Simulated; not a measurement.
Reactions of `C[O][Sn]([OH])([Cl])[Cl]`.

Gas-phase electronic energies from the program, PBE0-D4/def2-TZVP geometries. CCSD(T)/CBS adds triple-zeta CCSD(T) − MP2 to the extrapolated MP2 energy (def2 sets, frozen cores). This one scheme is used for every species. Functionals use def2-TZVPP. Open shells (•) are unrestricted, without spin–orbit coupling. def2 core potentials past Kr. For Br, Mg, Se, Sn outer-core shells are correlated without core-valence functions, which leaves a few kJ/mol of doubt a bond. Scalar relativity is left out up to krypton. Each species was taken in one conformer, which may not be the lowest.

```tsv
reaction	HF/CBS(def2) (kcal/mol)	ωB97M-V (kcal/mol)	MP2/CBS(def2) (kcal/mol)	PBE0-D4 (kcal/mol)	CCSD(T)/CBS(def2) (kcal/mol)
`C[O][Sn]([OH])([Cl])[Cl]` + H₂Se → `C[O][Sn]([Cl])([Cl])[SeH]` + H₂O	-12.5	-14.5	-17.8	-16.7	-15.9
`C[O][Sn]([OH])([Cl])[Cl]` → `C[O]`• + `[OH][Sn]([Cl])[Cl]`•	47.7	74.5	91.2	70.1	82.1
`C[O][Sn]([OH])([Cl])[Cl]` + HBr → `[OH][Sn]([Cl])([Cl])[Br]` + CH₃OH	-19.9	-17.8	-18.4	-19.3	-17.4
`C[O][Sn]([OH])([Cl])[Cl]` + H–F → `C[O][Sn]([OH])([F])[Cl]` + HCl	7.3	8.2	10.9	9.8	9.3
`C[O][Sn]([OH])([Cl])[Cl]` → `[CH2]` (triplet) + `[OH][Sn]([OH])([Cl])[Cl]`	57.5	91.3	92.7	90.0	90.7
`C[O][Sn]([OH])([Cl])[Cl]` + `CCN` → `CCNC` + `[OH][Sn]([OH])([Cl])[Cl]`	-6.1	-7.1	-7.8	-7.3	-6.9
`C[O][Sn]([OH])([Cl])[Cl]` → `[OH][SnH]([Cl])[Cl]` + `C=O`	22.2	28.4	33.0	30.3	30.6
`C[O][Sn]([OH])([Cl])[Cl]` + `[OH][Mg][O][SiH3]` → `C[O][Mg][O][SiH3]` + `[OH][Sn]([OH])([Cl])[Cl]`	-1.1	0.4	0.9	0.0	0.6
`C[O][Sn]([OH])([Cl])[Cl]` + H₂S → `C[O][Sn]([SH])([Cl])[Cl]` + H₂O	-7.9	-10.3	-12.3	-12.2	-10.9
`C[O][Sn]([OH])([Cl])[Cl]` → Cl₂ + `C[O][Sn][OH]`	79.0	71.5	76.1	72.0	74.0
```

Largest T1 diagnostic: 0.019, for `C[O]`•.

Wall-clock times of runs on species here (2 to 13 atoms): PBE0-D4/def2-TZVPP single point (24 runs), 0.15 to 6.5 s each on 2 to 4 threads, plus one NVIDIA H100 GPU for 4 of the runs; PBE0-D4/def2-TZVP vibrational analysis (19 runs), 0.8 s to 2.2 min each on 2 to 4 threads. They ran on various AMD EPYC, Arm Neoverse and Intel Xeon processors (where recorded). Some hosts and some GPUs were shared with other jobs. The program was a development build.
